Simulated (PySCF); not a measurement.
PySCF input (M06-2X/def2-TZVPD):

```python
from pyscf import gto, scf, dft

mol = gto.M(
    atom='''
    Si    0.00107769   -0.00268426    0.49256016
    F     1.11248875   -0.75428203   -0.38966015
    F    -1.11416515    0.75845754   -0.37654454
    ''',
    basis='def2-tzvpd',
    charge=-1,
    spin=1,
    verbose=4,
)

mf = dft.UKS(mol, xc='m062x').density_fit(auxbasis='def2-universal-jkfit')
mf.grids.level = 4
mf.conv_tol = 1e-9
mf.max_cycle = 100
mf.max_memory = 1500
mf.kernel()
if not mf.converged:
    mf = mf.newton()
    mf.kernel(mf.make_rdm1())
for _ in range(2):
    mo, _, stable, _ = mf.stability(return_status=True)
    if stable:
        break
    mf.kernel(mf.make_rdm1(mo, mf.mo_occ))
mf.analyze()
```

Output:

```
PySCF version 2.14.0

[INPUT] verbose = 4
[INPUT] num. atoms = 3
[INPUT] num. electrons = 33
[INPUT] charge = -1
[INPUT] spin (= nelec alpha-beta = 2S) = 1
[INPUT] symmetry False subgroup None
[INPUT] Mole.unit = angstrom
[INPUT] Symbol           X                Y                Z      unit          X                Y                Z       unit  Magmom
[INPUT]  1 Si     0.001077690000  -0.002684260000   0.492560160000 AA    0.002036538947  -0.005072516247   0.930803802272 Bohr   0.0
[INPUT]  2 F      1.112488750000  -0.754282030000  -0.389660150000 AA    2.102299054160  -1.425386457381  -0.736350965157 Bohr   0.0
[INPUT]  3 F     -1.114165150000   0.758457540000  -0.376544540000 AA   -2.105466991035   1.433277027711  -0.711566054300 Bohr   0.0

nuclear repulsion = 98.9695949648161
number of shells = 43
number of NR pGTOs = 179
number of NR cGTOs = 123
basis = def2-tzvpd
ecp = {}

******** <class 'pyscf.df.df_jk.DFUKS'> ********
method = DFUKS
initial guess = minao
damping factor = 0
level_shift factor = 0
DIIS = <class 'pyscf.scf.diis.CDIIS'>
diis_start_cycle = 1
diis_space = 8
diis_damp = 0
SCF conv_tol = 1e-09
SCF conv_tol_grad = None
SCF max_cycles = 100
direct_scf = False
number electrons alpha = 17  beta = 16
XC library pyscf.dft.libxc version 7.1.2
    S. Lehtola, C. Steigemann, M. J. T. Oliveira, and M. A. L. Marques,  SoftwareX 7, 1–5 (2018)
XC functionals = m062x
    Y. Zhao and D. G. Truhlar,  Theor. Chem. Acc. 120, 215 (2008)
    Y. Zhao and D. G. Truhlar,  Theor. Chem. Acc. 120, 215 (2008)
radial grids:
    Treutler-Ahlrichs [JCP 102, 346 (1995); DOI:10.1063/1.469408] (M4) radial grids

becke partition: Becke, JCP 88, 2547 (1988); DOI:10.1063/1.454033
pruning grids: <function nwchem_prune>
grids dens level: 4
symmetrized grids: False
atomic radii adjust function: <function treutler_atomic_radii_adjust>
small_rho_cutoff = 0
Set gradient conv threshold to 3.16228e-05
tot grids = 86592
******** <class 'pyscf.df.df.DF'> ********
auxbasis = def2-universal-jkfit
init E= -489.312774968591
  alpha nocc = 17  HOMO = -0.0707392270577643  LUMO = 0.00298558124579085
  beta  nocc = 16  HOMO = -0.282680012873222  LUMO = -0.0707392270577429

WARN: HOMO -0.0707392270577643 >= LUMO -0.0707392270577429

cycle= 1 E= -489.205054650679  delta_E= 0.108  |g|= 0.471  |ddm|= 1.03
[...]
  beta  nocc = 16  HOMO = -0.0691309195967875  LUMO = 0.157540663214719
  HOMO = 0.0477702837342  LUMO = 0.157540663215  gap/eV = 2.98700
Extra cycle  E= -489.286046201371  delta_E= -4.1e-11  |g|= 4.19e-06  |ddm|= 2.77e-05
converged SCF energy = -489.286046201371  <S^2> = 0.75825803  2S+1 = 2.008241
uhf_internal: lowest eigs of H = [0.09710416 0.13202022 0.14590167]
<class 'pyscf.df.df_jk.DFUKS'> wavefunction is stable in the internal stability analysis
**** SCF Summaries ****
Total Energy =                        -489.286046201370709
Nuclear Repulsion Energy =              98.969594964816110
One-electron Energy =                 -884.892404102949513
Two-electron Energy =                  296.636762936762693
Two-electron Coulomb Energy =          338.687981197522504
DFT Exchange-Correlation Energy =      -42.051218260759832
HOMO-LUMO gap [eV] =                     2.987004169605258
**** MO energy ****
                             alpha | beta                alpha | beta
MO #1   energy= -66.8113055402374  | -66.807388501196   occ= 1 | 1
MO #2   energy= -25.025791303153   | -25.0237092332042  occ= 1 | 1
MO #3   energy= -25.0257851812908  | -25.0237018598689  occ= 1 | 1
MO #4   energy= -5.34340974334378  | -5.3418727846529   occ= 1 | 1
MO #5   energy= -3.65552009294658  | -3.65232415595986  occ= 1 | 1
MO #6   energy= -3.65355509251072  | -3.6507349272749   occ= 1 | 1
MO #7   energy= -3.65157448940843  | -3.64436814547719  occ= 1 | 1
MO #8   energy= -1.13049848587389  | -1.1253608736806   occ= 1 | 1
MO #9   energy= -1.11755950921485  | -1.11269781919358  occ= 1 | 1
MO #10  energy= -0.437508051670675 | -0.427670471863703 occ= 1 | 1
MO #11  energy= -0.379841828280115 | -0.376419582197208 occ= 1 | 1
MO #12  energy= -0.348669038625446 | -0.34259412792179  occ= 1 | 1
MO #13  energy= -0.344823044727891 | -0.330296815992747 occ= 1 | 1
MO #14  energy= -0.329397793579861 | -0.312621036170481 occ= 1 | 1
MO #15  energy= -0.31133888343205  | -0.31033917829513  occ= 1 | 1
MO #16  energy= -0.0999438739787806 | -0.0691309195967875 occ= 1 | 1
MO #17  energy= 0.0477702837342378 | 0.157540663214719  occ= 1 | 0
MO #18  energy= 0.173503855932754  | 0.184920349768037  occ= 0 | 0
MO #19  energy= 0.192731109233819  | 0.185809759558634  occ= 0 | 0
MO #20  energy= 0.220440060503895  | 0.210380892721252  occ= 0 | 0
MO #21  energy= 0.249045440037922  | 0.22451987646831   occ= 0 | 0
MO #22  energy= 0.250390162217191  | 0.242541338944949  occ= 0 | 0
MO #23  energy= 0.27037220838328   | 0.244798079933323  occ= 0 | 0
MO #24  energy= 0.272146546603734  | 0.247845157529129  occ= 0 | 0
MO #25  energy= 0.291612064329837  | 0.266396216764871  occ= 0 | 0
MO #26  energy= 0.295763763434779  | 0.270998619400961  occ= 0 | 0
MO #27  energy= 0.317796193797147  | 0.306210835188494  occ= 0 | 0
MO #28  energy= 0.331425533387807  | 0.311020964066263  occ= 0 | 0
MO #29  energy= 0.339109529208011  | 0.315969151763357  occ= 0 | 0
MO #30  energy= 0.355842960817596  | 0.337381243527199  occ= 0 | 0
MO #31  energy= 0.355989297951324  | 0.352700061909662  occ= 0 | 0
MO #32  energy= 0.465263316075484  | 0.459013265700147  occ= 0 | 0
MO #33  energy= 0.479376941938393  | 0.468078944459345  occ= 0 | 0
MO #34  energy= 0.504881848215551  | 0.485739833787699  occ= 0 | 0
MO #35  energy= 0.52912921581599   | 0.525485069115452  occ= 0 | 0
MO #36  energy= 0.535868137688424  | 0.536756811774295  occ= 0 | 0
MO #37  energy= 0.56777903184305   | 0.576318405677813  occ= 0 | 0
MO #38  energy= 0.601630329896588  | 0.599395110704103  occ= 0 | 0
MO #39  energy= 0.610275750804507  | 0.611328655697096  occ= 0 | 0
MO #40  energy= 0.612207790837648  | 0.62295224082842   occ= 0 | 0
MO #41  energy= 0.70911443341092   | 0.704039696696318  occ= 0 | 0
MO #42  energy= 0.714643240149464  | 0.711513875753348  occ= 0 | 0
MO #43  energy= 0.739049013511134  | 0.741688838509743  occ= 0 | 0
MO #44  energy= 0.777153476497541  | 0.77219206201647   occ= 0 | 0
MO #45  energy= 0.785442049214073  | 0.785066089742804  occ= 0 | 0
MO #46  energy= 0.809891984522227  | 0.800007419730824  occ= 0 | 0
MO #47  energy= 0.813759880306361  | 0.815113817542524  occ= 0 | 0
MO #48  energy= 0.819880062125177  | 0.815631897322561  occ= 0 | 0
MO #49  energy= 0.828795646499234  | 0.821996071179234  occ= 0 | 0
MO #50  energy= 0.868612772846887  | 0.857844580093229  occ= 0 | 0
MO #51  energy= 0.922313062960679  | 0.921110908575086  occ= 0 | 0
MO #52  energy= 0.936824187558017  | 0.921397862465352  occ= 0 | 0
MO #53  energy= 1.07039476508961   | 1.07020359044688   occ= 0 | 0
MO #54  energy= 1.1037762422309    | 1.10437618393042   occ= 0 | 0
MO #55  energy= 1.14180111109641   | 1.14202974735791   occ= 0 | 0
MO #56  energy= 1.17755762831444   | 1.1803261565815    occ= 0 | 0
MO #57  energy= 1.23803363876057   | 1.24966648745276   occ= 0 | 0
MO #58  energy= 1.26815953414573   | 1.26981845800218   occ= 0 | 0
MO #59  energy= 1.28114964773403   | 1.30249157296739   occ= 0 | 0
MO #60  energy= 1.290697328061     | 1.31040003828678   occ= 0 | 0
MO #61  energy= 1.30732129465572   | 1.31862034794489   occ= 0 | 0
MO #62  energy= 1.32026561525758   | 1.32596809674993   occ= 0 | 0
MO #63  energy= 1.32159866236565   | 1.33119681868005   occ= 0 | 0
MO #64  energy= 1.38858732154128   | 1.39440396609209   occ= 0 | 0
MO #65  energy= 1.39322968714783   | 1.41234143539954   occ= 0 | 0
MO #66  energy= 1.41847970770922   | 1.44261944930527   occ= 0 | 0
MO #67  energy= 1.46893382815418   | 1.48032890568399   occ= 0 | 0
MO #68  energy= 1.48547425284715   | 1.48544710953527   occ= 0 | 0
MO #69  energy= 1.60568639550484   | 1.62066822017413   occ= 0 | 0
MO #70  energy= 1.63393673610296   | 1.63773492028248   occ= 0 | 0
MO #71  energy= 1.69242427132927   | 1.70018379979037   occ= 0 | 0
MO #72  energy= 1.7093918400123    | 1.76086924306631   occ= 0 | 0
MO #73  energy= 1.74838676334939   | 1.76247409936288   occ= 0 | 0
MO #74  energy= 1.85853946492298   | 1.86400108492776   occ= 0 | 0
MO #75  energy= 2.02691203229773   | 2.04052918330984   occ= 0 | 0
MO #76  energy= 2.49634221392829   | 2.49909052684558   occ= 0 | 0
MO #77  energy= 2.51797409528283   | 2.51769628522282   occ= 0 | 0
MO #78  energy= 2.5276634843055    | 2.52886088898463   occ= 0 | 0
MO #79  energy= 2.53743437993432   | 2.5393253686337    occ= 0 | 0
MO #80  energy= 2.67372024395178   | 2.68658206941977   occ= 0 | 0
MO #81  energy= 2.69791866550215   | 2.70339370395709   occ= 0 | 0
MO #82  energy= 2.73338279738977   | 2.74585979940249   occ= 0 | 0
MO #83  energy= 2.85120782670402   | 2.8551732585856    occ= 0 | 0
MO #84  energy= 2.93729147327758   | 2.93788330739121   occ= 0 | 0
MO #85  energy= 3.08153759554998   | 3.08306999107858   occ= 0 | 0
MO #86  energy= 3.59546418006154   | 3.60166369566809   occ= 0 | 0
MO #87  energy= 3.64856439144253   | 3.65699741198905   occ= 0 | 0
MO #88  energy= 3.69025538854365   | 3.69009949860725   occ= 0 | 0
MO #89  energy= 3.69893683099443   | 3.70085403554958   occ= 0 | 0
MO #90  energy= 4.05545854051346   | 4.05725995838652   occ= 0 | 0
MO #91  energy= 4.14517309007032   | 4.14654254596638   occ= 0 | 0
MO #92  energy= 4.41056391106077   | 4.41859679046866   occ= 0 | 0
MO #93  energy= 4.5068984079947    | 4.51473168522956   occ= 0 | 0
MO #94  energy= 6.38468016640875   | 6.44595029712756   occ= 0 | 0
MO #95  energy= 6.54549632077869   | 6.55849661580549   occ= 0 | 0
MO #96  energy= 6.67978929166964   | 6.69441200594425   occ= 0 | 0
MO #97  energy= 7.10277762983346   | 7.10261854934783   occ= 0 | 0
MO #98  energy= 7.11537107061376   | 7.11605862617667   occ= 0 | 0
MO #99  energy= 7.12015889153594   | 7.12129995401599   occ= 0 | 0
MO #100 energy= 7.12050966594745   | 7.12150257420075   occ= 0 | 0
MO #101 energy= 7.12245478311592   | 7.12353188274736   occ= 0 | 0
MO #102 energy= 7.13287488888915   | 7.1332540060377    occ= 0 | 0
MO #103 energy= 7.14340300954914   | 7.14376744426395   occ= 0 | 0
MO #104 energy= 7.1603247218969    | 7.16065039999311   occ= 0 | 0
```
